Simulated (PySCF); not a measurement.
Computed properties of TiCl3, SMILES [Cl][Ti+]([Cl])[Cl], charge +1, multiplicity 1

TiCl3, SMILES [Cl][Ti+]([Cl])[Cl], charge +1, multiplicity 1. Geometry optimised at PBE0-D3(BJ)/def2-SVP. The multiplicity is an assumed one; other spin states were not compared. The isomer is the one that the SMILES or the coordinates give; other isomers of the formula were not compared. Other conformers were not sampled. All values are computed for the isolated molecule unless a solvent is named; none is compared with measurement here.

**Structure.** The optimised structure has C3v symmetry. All 6 harmonic modes at PBE0-D3(BJ)/def2-SVP (PySCF) are real, so it is a minimum. With heavy atoms numbered as in [Ti+:1]([Cl:2])([Cl:3])[Cl:4], the shortest bond between them is Ti1–Cl2 at 2.095 Å and the longest Ti1–Cl4 at 2.095 Å.

**Vibrations.** The strongest infrared lines (harmonic, unscaled, degenerate partners summed) lie at 565 cm⁻¹ (261 km/mol, Ti 52 %, Cl 48 %), 121 cm⁻¹ (14 km/mol, Cl 53 %, Ti 47 %), 477 cm⁻¹ (12 km/mol, Cl 78 %, Ti 22 %). The softest mode is at 121 cm⁻¹ and the zero-point energy is 2.9 kcal/mol.

**Electronic structure.** CAM-B3LYP/def2-TZVPD (PySCF) places the frontier levels at -16.14 and -8.94 eV, a gap of 7.20 eV and a mean polarisability of 69.1 bohr³. PBE/def2-TZVPD (PySCF) at the same geometry gives -13.53 and -10.76 eV, so its gap is 4.43 eV narrower. An orbital gap is neither the optical nor the fundamental gap.

**Excitations.** TDA-M06-2X/def2-SVPD (PySCF) has S1 at 3.69 eV (336 nm, f = 0.000, dark); the most intense of the 10 singlets computed lies at 4.17 eV (f = 0.02). Strengths of degenerate partners are summed. T1 (TDA) is at 3.63 eV, 0.06 eV under S1. TDA-PBE/def2-SVPD (PySCF) puts S1 at 2.73 eV. With TDA-M06-2X no vertical singlet excitation falls in the visible range (under 3.1 eV), whereas TDA-PBE's S1 does.
